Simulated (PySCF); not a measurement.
# What settings do to a single point of [ReO3(H2O)2]+

The sound run of [ReO3(H2O)2]+ (singlet) uses PySCF 2.14.0, RKS TPSS, Re def2-SVP with ECP60, O def2-SVP, H def2-SVP; non-relativistic Hamiltonian with scalar-relativistic core potentials where named; density fitting; no spin-orbit coupling, grid (50, 194), threshold 1e-8 Eh and 55 cycles, at the relaxed geometry:

```xyz
10

Re    0.0329    0.1586    0.1018
O     0.5361   -0.1667    1.7008
O     1.3714   -0.0916   -0.9289
O    -0.3035    1.8336    0.0458
O    -1.9790   -0.1277   -0.5830
H    -2.3709   -0.9940   -0.8268
H    -2.5860    0.6149   -0.7977
O    -0.3971   -2.1112   -0.1217
H    -0.3954   -2.6187    0.7201
H     0.2457   -2.5715   -0.7063
```

There Re1 has a Mulliken charge of 1.20 e and the dipole about the centre of mass is 9.65 D. Each run below changes one thing and starts from free metal ions and neutral atoms unless it says otherwise; with 55 cycles, smearing, a level shift and second-order steps follow where DIIS fails, and their cycles count. Energy shifts count from the sound run.

| change | outcome | cycles | energy shift (eV) | largest force component (eV/Å) | charge on Re1 (e) | dipole about the centre of mass (D) |
| --- | --- | --- | --- | --- | --- | --- |
| start from a density of up to 30 smeared cycles (not counted) | converged | 9 | 0.0000 | 0.02 | 1.21 | 9.65 |
| cycle limit 5 | not converged | 5 | – | – | – | – |

One further run converged with energy shift (eV) 1.78, largest force component (eV/Å) 8.07, charge on Re1 (e) 1.22, dipole about the centre of mass (D) 9.39. Which change was it?
A. all coordinates × 0.94
B. grid (15, 26)
C. threshold 0.0001

A.

And the other changes listed?


```tsv
change	outcome	cycles	energy shift (eV)	largest force component (eV/Å)	charge on Re1 (e)	dipole about the centre of mass (D)
grid (15, 26)	converged	13	1.06	4.18	1.23	9.52
threshold 0.0001	converged	10	0.0005	0.03	1.21	9.69
```

Unsound on purpose, so not properties of the compound: grid (15, 26).

Forces carry noise of the integration grid, about 0.01 to 0.03 eV/Å.

No frequency check is given that shows the relaxed geometry to be a minimum.

Run times: 7 timed runs behind this (inputs of 10 atoms; 1 unconverged or failed) lasted 2.6 s to 2.8 min of wall time each (median 7.2 s), on 2 threads of Arm Neoverse V2. The hosts were shared, so the times are rough.
